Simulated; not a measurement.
Input (wB97X/def2-TZVPD):

Input:
```yaml
crystal:
  periodic: [false, false, false]
  atoms:
    - {symbol: Au, position_ang: [-0.00000000, -0.00000000, -0.02298669]}
    - {symbol: Cl, position_ang: [0.00000000, 0.00000000, 2.22759416]}
    - {symbol: O, position_ang: [-0.00000000, -0.00000000, -3.05909148]}
    - {symbol: C, position_ang: [-0.00000000, -0.00000000, -1.93007001]}
basis:
  gaussian:
    orbitals: def2-TZVPD
hamiltonian:
  xc: {name: wB97X}
total_charge: -1
magnetization: {spin_polarized: true, initial_magnetization: 1}
```

Output:

```
Functional definition: wB97X
integrals: 0.12 GiB planned
1015 factors; their error is unknown
integrals: 0.15 GiB planned
232 factors; integrals over basis functions are off by at most 5.4e-5 eV
mean field: 1.29 GiB planned
mean field evaluation 1: about -19301.7189 eV, gradient 2.4e1 eV
mean field evaluation 2: about -19300.6163 eV, gradient 3.2e1 eV
mean field evaluation 4: about -19303.9436 eV, gradient 1.6e0 eV
mean field evaluation 8: about -19303.9472 eV, gradient 1.0e-1 eV
mean field evaluation 16: about -19303.9920 eV, gradient 3.7e-4 eV
mean field -19303.99201472 eV, -709.4086218250 hartree, gradient 2.8e-5 eV, S^2 0.755628; 0 other end points of the search recorded, 0 dependent functions left out
reference -19303.99197774 eV, -709.4086204661 hartree; 26, 25 occupied and 140, 141 virtual orbitals, 1015 factors
Total energy: -19303.99197774 eV, -709.4086204661 hartree
```

This state (charge -1, doublet) is run at the relaxed geometry of the species with charge 0 and multiplicity 1.
